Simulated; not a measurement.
Db I, 105 electrons, occupied as [Rn] 5f14 6d3 7s2 (the NIST ground configuration). Method: Dirac Kohn-Sham, PBE, spin-unpolarised, spherical densities, point nucleus; open shells fill j = l - 1/2 first; computed with a radial shooting solver on a logarithmic mesh with Libxc functionals.

Spin-orbit splittings of the eigenvalues, e(l+1/2) - e(l-1/2), with zeta = 2 splitting/(2l+1) and mean radii in bohr:

shell  occ.  splitting (eV)  zeta (eV)  <r> j=l-1/2  <r> j=l+1/2
2p        6            7594       5062      0.03589      0.04810
3p        6            1810       1206       0.1111       0.1328
3d       10           331.8      132.7       0.1136       0.1197
4p        6           501.9      334.6       0.2530       0.2937
4d       10           85.87      34.35       0.2862       0.2974
4f       14           24.52      7.006       0.2782       0.2835
5p        6           135.6      90.41       0.5283       0.6120
5d       10           19.68      7.872       0.6599       0.6873
5f       14           3.325     0.9499       0.8898       0.9169
6p        6           22.61      15.08        1.222        1.496
6d        3           1.064     0.4255        2.471        2.775

The calculation behind this took 0.26 s of wall time on one thread (processor not recorded).
